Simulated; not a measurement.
Values are calculated unless marked as measured or tabulated.
Exchange energies: the exact (Fock) value of the Kohn-Sham orbitals and density-functional approximations, in hartree. Species: Lu2+ [Xe] 4f14 6s1; La42+ [Ne] 3s2 3p3; Rf4+ [Rn] 5f14. Code: a radial shooting solver on a logarithmic mesh with Libxc functionals. Model: non-relativistic Kohn-Sham, PBE, spin-polarised, spherical densities, point nucleus. Every spin shell is full or empty, so the densities are truly spherical. Functionals are evaluated on that one density, not self-consistently.

functional,Lu2+,La42+,Rf4+
exact,-282.129,-110.971,-527.127
LDA,-271.36,-103.25,-509.42
PBE,-281.77,-110.45,-525.46
PBEsol,-277.41,-107.58,-518.70
revPBE,-282.05,-110.85,-525.83
PW86,-281.83,-111.31,-524.70
OPTX,-287.69,-111.53,-538.83
SOGGA,-277.39,-107.54,-518.67
B86b,-282.80,-111.09,-527.08
revTPSS,-280.16,-110.21,-522.55
r2SCAN,-282.15,-110.87,-525.94
TASK,-277.07,-107.78,-518.62

Time and hardware: 3 timed runs behind this needed 0.11 to 0.28 s of wall time each, on one thread (processor not recorded).
